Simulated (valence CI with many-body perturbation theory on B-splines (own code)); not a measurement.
**No⁸⁸⁺ in three bases**

Computed by relativistic CI+MBPT: four valence electrons over a frozen Dirac-Fock core [Ne], radial functions for each j: 9 s, 9 p, 8 d, 6 f, 3 g, 1 h, with the one-electron correlation potential Σ1, the two-electron term Σ2, the three-electron term Σ3, Breit, model QED; selected CI, second order for the rest, scaled by the run's own slope (own B-spline code, finite nucleus).

The last digits are not significant, and no measured levels were compared; by estimate large intervals hold to a few tenths of a per cent, small ones and those within an open d or f shell to about a per cent.

The reference run has the lowest level (3s^2 3p1/2^2) J=0 and an ionisation energy of 14953.4 eV. Its largest variational space holds 20000 state functions.

Levels are named by their leading jj configuration (3d3/2^4 stands for four electrons in 3d with j = 3/2), which in mixed levels can hold well under half, so a name can repeat and another be missing.

Changed runs:
A. basis 6 s, 6 p, 5 d, 3 f, 1 g
B. basis 5 s, 5 p, 4 d, 2 f

Excitation energies of the reference run in cm⁻¹, and shifts in cm⁻¹:

```tsv
Level	Reference	A	B
(3s^2 3p1/2 3p3/2) J=1	14275900	-57	-360
(3s^2 3p1/2 3p3/2) J=2	14375500	+88	+95
(3s 3p1/2^2 3p3/2) J=2	16639900	-67	-415
(3s 3p1/2^2 3p3/2) J=1	16897300	+17	-105
(3s^2 3p1/2 3d3/2) J=2	16945900	+174	+247
(3s^2 3p1/2 3d3/2) J=1	17601000	+413	+1300
(3s 3p1/2^2 3d3/2) J=1	19372000	+68	-50
(3s 3p1/2^2 3d3/2) J=2	19469300	+193	+403
(3s^2 3p1/2 3d5/2) J=2	20064700	+230	+489
(3s^2 3p1/2 3d5/2) J=3	20097200	+386	+981
(3s 3p1/2^2 3d5/2) J=3	22436200	+210	+298
(3s 3p1/2^2 3d5/2) J=2	22617800	+388	+1036
Ionisation energy (eV)	14953.4	-0.025	-0.13
```

Run times: 3 timed runs behind this needed 8 to 23 s of wall time each, on one thread of Intel Xeon 6975P-C (Granite Rapids). The hosts were shared with other jobs, which can slow a run.
